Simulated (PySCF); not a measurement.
A side-by-side comparison of computed properties.

First species: C₃H₁₀N₂OSi₂.
Z-matrix (Å and degrees, GFN2-xTB geometry), rows numbered from 1:
```
C 
O   1  1.3923
Si  2  1.6303  1  126.98
C   3  1.9255  2   98.62  1  -179.23
C   4  1.4194  3  108.42  2   169.00
N   5  1.1464  4  176.46  3   -11.54
Si  3  2.3191  2  113.90  1   -60.50
N   7  1.7213  3  115.25  2  -168.05
H   1  1.0901  2  108.11  3   178.87
H   1  1.0927  2  110.85  3    58.97
H   1  1.0922  2  110.71  3   -61.51
H   3  1.4804  2  108.66  1    71.08
H   4  1.0899  3  111.47  2   -70.52
H   4  1.0906  3  110.28  2    49.67
H   7  1.4716  3  111.93  2    72.67
H   7  1.4727  3  111.86  2   -48.73
H   8  1.0091  7  118.29  3    55.97
H   8  1.0070  7  118.58  3   -79.10
```

Second species: C₃H₁₅NSi₃.
SMILES: `CC[SiH2]CN([SiH3])[SiH3]`

Levels: PBE0/pcSseg-1 for dipole moment, HOMO energy, LUMO energy and HOMO–LUMO gap; GFN2-xTB for rotational constant A and rotational constant C. Geometries: GFN2-xTB. Each species is one conformer at its optimised geometry, gas phase, non-relativistic unless stated; the electronic structure was computed with PySCF and density fitting.

The conformers computed, where there is a choice (atom-mapped SMILES and torsion angles):
- `[CH3:1][O:2][Si@@H:3]([CH2:4][C:5]#[N:6])[SiH2:7][NH2:8]`: C1–O2–Si3–C4 -179°, O2–Si3–C4–C5 169°, O2–Si3–Si7–N8 -168°, H–N8–Si7–Si3 56°, H–N8–Si7–Si3 -79°
- `[CH3:1][CH2:2][SiH2:3][CH2:4][N:5]([SiH3:6])[SiH3:7]`: C1–C2–Si3–C4 -174°, C2–Si3–C4–N5 -175°, Si3–C4–N5–Si6 -82°

Question: Which has the higher HOMO–LUMO gap?

Answer: The second: 6.62 eV against 6.21 eV, a difference of 0.41 eV.

Question: Which has the higher rotational constant A?

Answer: The second: 2.473 GHz against 1.727 GHz, a difference of 0.746 GHz.

Question: Which of the two has the higher dipole moment, and by how much?

Answer: The first: 3.86 D against 1.07 D, a difference of 2.79 D.

Question: Which of the two has the higher LUMO energy, and by how much?

Answer: The second: 0.11 eV against -0.73 eV, a difference of 0.84 eV.

Question: Which of the two has the higher HOMO energy, and by how much?

Answer: The second: -6.51 eV against -6.94 eV, a difference of 0.43 eV.

Question: Which of the two has the higher rotational constant C, and by how much?

Answer: The first: 0.687 GHz against 0.549 GHz, a difference of 0.138 GHz.

On the first: The dipole matches unit charges of opposite sign 0.80 Å apart (1 e·Å = 4.8032 D). A dipole of 3.86 D is allowed in C1, and pure rotational transitions are dipole-allowed.

On the second: The dipole equals about 3.6 × 10⁻³⁰ C·m (1 D = 3.33564 × 10⁻³⁰ C·m). A dipole of 1.07 D is allowed in C1, and pure rotational transitions are dipole-allowed.

Cost: of two timed runs behind this (PBE0/pcSseg-1 NMR shielding; inputs of 18 to 22 atoms), the shorter took 42 s of wall time and the longer 58 s, on one thread of Arm Neoverse N1 or Arm Neoverse V1. The hosts were shared with other jobs.
